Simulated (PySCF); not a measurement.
**Rf⁶³⁺: ionisation energy**

Rf⁶³⁺ [Kr] 4d5 (6S) → Rf⁶⁴⁺ [Kr] 4d4 (5D), as a difference of total energies. Computed with PySCF 2.14 in an uncontracted even-tempered set (18 s from 10 bohr⁻², ratio 2.5; 14 p from 13 bohr⁻², ratio 2.5; 8 d from 13 bohr⁻², ratio 2.5; 4 f from 58 bohr⁻², ratio 2.7; 3 g from 87 bohr⁻², ratio 2.7), with scalar relativity by spin-free X2C-1e. The calculations carry no spin-orbit coupling.

| method | ionisation energy (eV) |
| --- | --- |
| UHF | 4348.9 |
| PW91 | 4348.3 |
| BHandHLYP | 4349.0 |

Spin-orbit coupling is strong in these open shells (close to jj coupling). The scalar numbers leave it out and a first-order estimate fails, so it can dominate the gap to the real levels.

Breit and QED terms and the two-electron picture change are absent.

For comparison: 4287 ± 19 eV (theoretical estimate listed by NIST; NIST Atomic Spectra Database, ionization energies).
